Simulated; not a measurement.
Highest harmonic wavenumber: PBE against PBE0 for 16 species with Si–H bonds (cm⁻¹; each level at its own relaxed geometries; where no basis is named, def2-TZVP; DFT functionals carry a dispersion term only where D3 is named).

```json
[
 {"species": "C2H3FSi (SMILES FC#C[SiH3]), singlet", "quantity": "highest mode", "PBE": "2279", "PBE0": "2376", "PBE − PBE0": "-97"},
 {"species": "F3HSi3, F[Si]1=[SiH][Si]1(F)F (Cs), singlet", "quantity": "highest mode", "PBE": "2091", "PBE0": "2181", "PBE − PBE0": "-90"},
 {"species": "ClH3Si3, Cl[SiH]1[SiH]=[SiH]1 (Cs), singlet", "quantity": "highest mode", "PBE": "2140", "PBE0": "2216", "PBE − PBE0": "-76"},
 {"species": "F2H4Si3, F[Si]1(F)[SiH2][SiH2]1 (C2v), singlet", "quantity": "highest mode", "PBE": "2169", "PBE0": "2241", "PBE − PBE0": "-72"},
 {"species": "F2H2Si2, F[Si](F)=[SiH2] (Cs), singlet", "quantity": "highest mode", "PBE": "2052", "PBE0": "2123", "PBE − PBE0": "-71"},
 {"species": "Cl3H3Si3, Cl[Si@@H]1[SiH2][Si]1(Cl)Cl (C1), singlet", "quantity": "highest mode", "PBE": "2169", "PBE0": "2240", "PBE − PBE0": "-71"},
 {"species": "H4S2Si2 (SMILES [SiH2]1[SiH2]SS1), singlet", "quantity": "highest mode", "PBE": "2159", "PBE0": "2229", "PBE − PBE0": "-70"},
 {"species": "Cl2H4OSi2 (SMILES [SiH3]O[SiH](Cl)Cl), singlet", "quantity": "highest mode", "PBE": "2246", "PBE0": "2315", "PBE − PBE0": "-69"},
 {"species": "H2O2Si2, bonds 2 H–Si, 4 O–Si (C2v), singlet", "quantity": "highest mode", "PBE": "2194", "PBE0": "2261", "PBE − PBE0": "-67"},
 {"species": "F3H5Si3 (SMILES F[SiH2][SiH](F)[SiH2]F), singlet", "quantity": "highest mode", "PBE": "2175", "PBE0": "2242", "PBE − PBE0": "-67"},
 {"species": "H6OSi3, [SiH3][Si@H]1O[SiH2]1 (C1), singlet", "quantity": "highest mode", "PBE": "2176", "PBE0": "2242", "PBE − PBE0": "-66"},
 {"species": "Cl2H4Si2 (SMILES Cl[SiH2][SiH2]Cl), singlet", "quantity": "highest mode", "PBE": "2184", "PBE0": "2250", "PBE − PBE0": "-66"},
 {"species": "FH5OSi2, F[SiH2]O[SiH3] (C1), singlet", "quantity": "highest mode", "PBE": "2216", "PBE0": "2279", "PBE − PBE0": "-64"},
 {"species": "Cl2H6Si3 (SMILES [SiH3][Si]([SiH3])(Cl)Cl), singlet", "quantity": "highest mode", "PBE": "2180", "PBE0": "2242", "PBE − PBE0": "-61"},
 {"species": "Cl3H5Si3, [SiH3][SiH2][Si](Cl)(Cl)Cl (Cs), singlet", "quantity": "highest mode", "PBE": "2183", "PBE0": "2243", "PBE − PBE0": "-60"},
 {"species": "H10Si5 (SMILES [SiH3][SiH]1[SiH2][SiH2][SiH2]1), singlet", "quantity": "highest mode", "PBE": "2165", "PBE0": "2225", "PBE − PBE0": "-60"}
]
```

Over these rows PBE lies above PBE0 in 0 and below it in 16. Mean signed difference -70.5 cm⁻¹ (median -68.0), mean absolute 70.5 cm⁻¹. Range: -97 (C2H3FSi (SMILES FC#C[SiH3]), singlet) to -60 (Cl3H5Si3, [SiH3][SiH2][Si](Cl)(Cl)Cl (Cs), singlet); nearest: Cl3H5Si3, [SiH3][SiH2][Si](Cl)(Cl)Cl (Cs), singlet; H10Si5 (SMILES [SiH3][SiH]1[SiH2][SiH2][SiH2]1), singlet.

Modes are matched by rank, not by symmetry. PBE0 is itself an approximate functional, so these are differences between two approximations. How the rows were picked: each rests on the lowest structure that PBE0 found for a species, here main-group singlets alone with hydrogen on one element at most, and only if it has the bonds drawn (isomer and cluster sets apart). 56 such values of this class stand on points that pass the checks (modes over 15 cm⁻¹, clear bonding, no singlet with degenerate open orbitals and, where defined, T1 under 0.022 for singlets or 0.03 for open shells and <S²> within 0.1 of the pure value); species with a large T1 in CCSD(T) are not taken. For 54 of them PBE reaches like points (same bonds, angles within 12°, torsions within 30°, angle sums at three-coordinate atoms within 8°) that pass too; the other 2 are left out, so the spread may be understated. These 16, one a species, are a random draw from those not tabulated elsewhere. Differences are taken before rounding.
